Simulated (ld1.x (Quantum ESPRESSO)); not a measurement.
Pseudopotential generation for potassium (K): TM semilocal, LDA (PZ), scalar-relativistic.

Input for ld1.x (Quantum ESPRESSO) 7.5:

```
&input
   title='K', zed=19., rel=1, dft='PZ', iswitch=3,
   config='[Ar] 3d0 4s0.5 4p0 4f-2',
   nld=4, rlderiv=4.55, eminld=-5.0, emaxld=5.0, deld=0.02
 /
 &inputp
   pseudotype=1, tm=.true., lloc=3,
   nlcc=.true., new_core_ps=.true.,
   file_pseudopw='K.pp', file_wfcaegen='ae.wfc', file_wfcncgen='nc.wfc'
 /
4
3S  1  0   2.00   0.00  1.10  1.10  0.0
3P  2  1   6.00   0.00  2.05  2.05  0.0
3D  3  2   0.00   0.00  4.20  4.20  0.0
4F  4  3  -2.00   0.15  4.05  4.05  0.0
 &test
   configts(1)='3s2 3p6 3d0 4s0.5 4p0'
 /
```

Command:

```bash
ld1.x < K.in > K.out
```

The program printed (shortened: banner, matrices, multipoles, cross overlaps and the repeated all-electron block are left out):

```
Program LD1 v.7.5
     --------------------------- All-electron run ----------------------------

     K
     scalar relativistic calculation

     atomic number is 19.00
     dft =PZ   lsd =0 sic =0 latt =0  beta=0.20 tr2=1.0E-14
     Exchange-correlation= PZ
                           (   1   1   0   0   0   0   0)
     mesh =1165 r(mesh) = 100.03909 a.u. xmin = -7.00 dx = 0.01250
     1 Ry =  13.60569312 eV, c = 137.03599908

     n l     nl                  e(Ry)          e(Ha)          e(eV)
     1 0     1S 1( 2.00)      -258.3077      -129.1538     -3514.4550
     2 0     2S 1( 2.00)       -26.1036       -13.0518      -355.1576
     2 1     2P 1( 6.00)       -20.7948       -10.3974      -282.9278
     3 0     3S 1( 2.00)        -2.7970        -1.3985       -38.0553
     3 1     3P 1( 6.00)        -1.5948        -0.7974       -21.6986
     3 2     3D 1( 0.00)        -0.1223        -0.0611        -1.6638
     4 0     4S 1( 0.50)        -0.3256        -0.1628        -4.4295
     4 1     4P 1( 0.00)        -0.1811        -0.0906        -2.4646

     final scf error:  8.8E-15 reached in  27 iterations

     Etot =   -1200.986717 Ry,    -600.493358 Ha,  -16340.256716 eV

     Ekin =    1207.386620 Ry,     603.693310 Ha,   16427.331834 eV
     Encl =   -2857.465859 Ry,   -1428.732929 Ha,  -38877.803581 eV
     Eh   =     512.540463 Ry,     256.270232 Ha,    6973.468258 eV
     Exc  =     -63.447942 Ry,     -31.723971 Ha,    -863.253227 eV

     normalization and overlap integrals

     s(1S/1S) =  1.000000  <r> =   0.0812  <r2> =    0.0089  r(max) =   0.0533
     s(2S/2S) =  1.000000  <r> =   0.3890  <r2> =    0.1795  r(max) =   0.3184
     s(2P/2P) =  1.000000  <r> =   0.3512  <r2> =    0.1530  r(max) =   0.2640
     s(3S/3S) =  1.000000  <r> =   1.2698  <r2> =    1.8705  r(max) =   1.0704
     s(3P/3P) =  1.000000  <r> =   1.4342  <r2> =    2.4495  r(max) =   1.1538
     s(3D/3D) =  1.000000  <r> =   4.5703  <r2> =   28.2184  r(max) =   2.4426
     s(4S/4S) =  1.000000  <r> =   4.4793  <r2> =   22.9915  r(max) =   3.7832
     s(4P/4P) =  1.000000  <r> =   5.9194  <r2> =   40.1558  r(max) =   5.0433

     ------------------------ End of All-electron run ------------------------

     --------------------- Generating NC pseudopotential ---------------------

      Generating local pot.: lloc=3, matching radius rcloc =   4.0500

      Computing core charge for nlcc:

       r > 0.66 : true rho core
      Core charge pseudized with two Bessel functions
      Integrated core pseudo-charge :   6.18

      Wfc   3S  rcut= 1.111  Using Troullier-Martins method

      Wfc   3P  rcut= 2.025  Using Troullier-Martins method

      Wfc   3D  rcut= 4.181  Using Troullier-Martins method

     ------------------- End of pseudopotential generation -------------------

     Computing logarithmic derivative in   4.53502
     Computing logarithmic derivative in   4.53502
     Computing the partial wave expansion
     R is outside the sphere for l=    0 j= 0.00
     R is outside the sphere for l=    1 j= 0.00
     R is outside the sphere for l=    2 j= 0.00
       no projector for channel:   3

     ---------------------- Testing the pseudopotential ----------------------

     K
     scalar relativistic calculation

     atomic number is 19.00   valence charge is  9.00
     dft =PZ   lsd =0 sic =0 latt =0  beta=0.20 tr2=1.0E-14
     mesh =1165 r(mesh) = 100.03909 xmin = -7.00 dx = 0.01250

     n l     nl             e AE (Ry)        e PS (Ry)    De AE-PS (Ry)
     1 0     3S   1( 2.00)       -2.79702       -2.79705        0.00004
     2 1     3P   1( 6.00)       -1.59482       -1.59482        0.00000
     3 2     3D   1( 0.00)       -0.12229       -0.12229       -0.00000
     2 0     4S   1( 0.50)       -0.32557       -0.32653        0.00096
     3 1     4P   1( 0.00)       -0.18115       -0.18149        0.00034

     eps = 7.2E-16  iter =  9

     Etot =   -1200.986717 Ry,    -600.493358 Ha,  -16340.256716 eV
     Etotps =   -73.167952 Ry,     -36.583976 Ha,    -995.500706 eV

     Ekin =      20.131126 Ry,      10.065563 Ha,     273.897919 eV
     Encl =     -92.733879 Ry,     -46.366939 Ha,   -1261.708695 eV
     Ehrt =      43.559691 Ry,      21.779845 Ha,     592.659786 eV
     Ecxc =     -25.873559 Ry,     -12.936779 Ha,    -352.027699 eV
     (Ecc =     -16.476383 Ry,      -8.238192 Ha,    -224.172612 eV)
     Epseu=     -18.251332 Ry,      -9.125666 Ha,    -248.322017 eV

     ---------------------- End of pseudopotential test ----------------------
```

ld1.x takes every shell without a wave as core, so the model core holds the 4s electrons as well and exchange and correlation see them twice. This cancels in the reference configuration, but the file is broken for other ones, and its errors say nothing about a proper core correction.

Generation and configuration tests took about 1.3 s on one core of a shared server CPU.
